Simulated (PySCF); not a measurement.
Calculation: PBE-D3(BJ)/def2-TZVP // PBE0-D3(BJ)/def2-SVP run with PySCF. Isolated molecules, 0 K electronic values unless said otherwise. One relaxed conformer stands for a flexible species; it need not be the lowest. 

Reference species: [Ga(CH3)3(NH3)] (neutral, multiplicity 1).

The HOMO–LUMO gap is 4.67 eV and the HOMO is -5.50 eV.

Changed species: [Ga(CH3)3(CH3OH)] (adduct with CH3OH; the reference has adduct with NH3).

Problem. Give the shifts of the HOMO–LUMO gap and HOMO.

Solution. the HOMO–LUMO gap increases by 0.24 eV, to 4.91 eV; the HOMO decreases by 0.11 eV, to -5.61 eV.
